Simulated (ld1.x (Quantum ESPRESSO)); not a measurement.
**Pseudopotential generation for zirconium: PAW, PBEsol, fully relativistic.**

ld1.x (Quantum ESPRESSO) 7.5 was run on this input:

```
&input
   title='Zr', zed=40., rel=2, dft='PBESOL', iswitch=3,
   config='[Kr] 4d2 5s2 5p0', rel_dist='average',
   nld=5, rlderiv=4.00, eminld=-4.0, emaxld=5.0, deld=0.02
 /
 &inputp
   pseudotype=3, lpaw=.true., tm=.true., lloc=-1, rcloc=2.75,
   nlcc=.true., new_core_ps=.true.,
   which_augfun='PSQ', rmatch_augfun_nc=.true.,
   file_pseudopw='Zr.UPF', file_wfcaegen='ae.wfc', file_wfcncgen='nc.wfc', file_beta='beta', file_chi='chi', file_wfcusgen='us.wfc'
 /
6
5S  1  0   2.00   0.00  3.15  3.70  0.0
5S  1  0   0.00   1.80  3.15  3.70  0.0
4P  2  1   6.00   0.00  2.10  2.35  0.0
5P  3  1   0.00   0.00  2.10  2.35  0.0
4D  3  2   2.00   0.00  2.35  2.75  0.0
4D  3  2   0.00   1.35  2.35  2.75  0.0
 &test
   configts(1)='4p6 4d2 5s2 5p0'
 /
```

Command:

```bash
ld1.x < Zr.in > Zr.out
```

The program printed (shortened: banner, matrices, multipoles, cross overlaps and the repeated all-electron block are left out):

```
[... start of the log left out ...]
     Wfc 4P LC norm =  0.99981443 SC norm =  0.00018556 missing  0.00000000
     Speed at rcutus      0.336 a.u.,  v/c =  0.002449,  (v/c)^2 = -0.00000600

     Wfc 5P LC norm =  0.99998503 SC norm =  0.00001489 missing  0.00000008
     Speed at rcutus      0.300 a.u.,  v/c =  0.002189,  (v/c)^2 =  0.00000479

     Wfc 5P LC norm =  0.99998573 SC norm =  0.00001227 missing  0.00000200
     Speed at rcutus      0.277 a.u.,  v/c =  0.002018,  (v/c)^2 =  0.00000407

     Wfc 4D LC norm =  0.99992197 SC norm =  0.00007801 missing  0.00000001
     Speed at rcutus      0.422 a.u.,  v/c =  0.003081,  (v/c)^2 =  0.00000949

     Wfc 4D LC norm =  0.99992363 SC norm =  0.00007570 missing  0.00000067
     Speed at rcutus      0.428 a.u.,  v/c =  0.003120,  (v/c)^2 =  0.00000974
      Wfc-us  5S rcutus= 3.710  Estimated cut-off energy=     3.42 Ry
      Wfc-us  5S rcutus= 3.710  Estimated cut-off energy=     8.24 Ry
      Wfc-us  4P rcutus= 2.366  Estimated cut-off energy=    15.45 Ry
      Wfc-us  4P rcutus= 2.366  Estimated cut-off energy=    15.39 Ry
      Wfc-us  5P rcutus= 2.366  Estimated cut-off energy=    29.04 Ry
      Wfc-us  5P rcutus= 2.366  Estimated cut-off energy=    28.86 Ry
      Wfc-us  4D rcutus= 2.749  Estimated cut-off energy=    15.31 Ry
      Wfc-us  4D rcutus= 2.749  Estimated cut-off energy=    15.29 Ry
      Wfc-us  4D rcutus= 2.749  Estimated cut-off energy=    28.47 Ry
      Wfc-us  4D rcutus= 2.749  Estimated cut-off energy=    28.41 Ry

     Required augmentation: PSQ   radius:    3.700000

     Q pseudized with Bessel functions
     Expected ecutrho=      78.0501 due to l1=  2   l2=  2

 %%%%%%%%%%%%%%%%%%%%%%%%%%%%%%%%%%%%%%%%%%%%%%%%%%%%%%%%%%%%%%%%%%%%%%%%%%%%%%
     Error in routine new_paw_hamiltonian (1):
     negative rho
 %%%%%%%%%%%%%%%%%%%%%%%%%%%%%%%%%%%%%%%%%%%%%%%%%%%%%%%%%%%%%%%%%%%%%%%%%%%%%%

     stopping ...
```

The run stopped because the spherical valence density built from the smooth waves and the augmentation charge turned negative at some radius.

The run took about 0.15 s on one core of a shared server CPU.
